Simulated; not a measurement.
Species: the fermium ion Fm32+. Configuration: [Xe] 4f14.

All-electron calculation, scalar-relativistic Kohn-Sham, PBE, spin-unpolarised, spherical densities, point nucleus. Program: a radial shooting solver on a logarithmic mesh with Libxc functionals.

Energy parts (eV):
part                       energy
total                  -932997.81
kinetic                1149497.64
electron-nucleus      -2341925.70
Hartree                 273341.24
exchange-correlation    -13910.99

Orbitals (lengths in bohr, moments of r in powers of bohr; <r^-3> diverges for s and p1/2):
| orbital | occ. | eigenvalue (eV) | <r^-3> | <r> |
|---|---|---|---|---|
| 1s | 2 | -143968.2 | - | 0.01196 |
| 2s | 2 | -28602.60 | - | 0.05020 |
| 2p | 6 | -23117.65 | 68450 | 0.04810 |
| 3s | 2 | -8112.497 | - | 0.1298 |
| 3p | 6 | -6619.362 | 17220 | 0.1362 |
| 3d | 10 | -5505.168 | 1757 | 0.1244 |
| 4s | 2 | -2835.017 | - | 0.2772 |
| 4p | 6 | -2345.289 | 4820 | 0.3019 |
| 4d | 10 | -1917.816 | 459.7 | 0.3102 |
| 4f | 14 | -1489.425 | 107.8 | 0.2968 |
| 5s | 2 | -1298.957 | - | 0.5342 |
| 5p | 6 | -1122.369 | 1540 | 0.5864 |

The highest occupied level is 5p at -1122.4 eV. The density falls to 0.001 e/bohr^3 at r = 1.35 bohr.

The run behind this took 0.14 s of wall time on one thread (processor not recorded).
